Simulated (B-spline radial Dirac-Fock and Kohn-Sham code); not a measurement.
## Form factor and incoherent scattering function of Mt³¹⁺

System: the Mt³¹⁺ ion, configuration [Xe] 4f14 5d10 (predicted ground configuration).

These are calculated numbers from a B-spline atomic structure program; the model is relativistic Hartree-Fock (Dirac-Fock) wave functions, averaged over the configuration. f₀ is the Fourier transform of the spherical electron density, S the Waller-Hartree incoherent function, and s = sin θ/λ.

```
s (Å⁻¹)      f₀       S
      0  78.000   0.000
   0.09  77.478   0.420
   0.11  77.222   0.624
   0.14  76.748   0.998
   0.17  76.167   1.451
   0.21  75.235   2.163
   0.26  73.837   3.203
   0.32  71.857   4.620
    0.4  68.802   6.689
   0.49  64.970   9.123
   0.61  59.562  12.353
   0.75  53.345  15.980
   0.92  46.561  20.187
   1.13  39.780  25.099
    1.4  33.331  30.707
   1.72  27.661  36.067
   2.12  22.138  41.303
   2.62  17.283  46.715
   3.22  14.039  52.261
   3.97  11.752  57.742
    4.9   9.352  62.358
   6.04   6.975  66.039
   7.44   5.383  69.121
```

f₀ starts at the number of electrons, 78, and has fallen to half at s ≈ 1.16 Å⁻¹. The sum of ⟨r²⟩ over the electrons is 8.801 bohr².
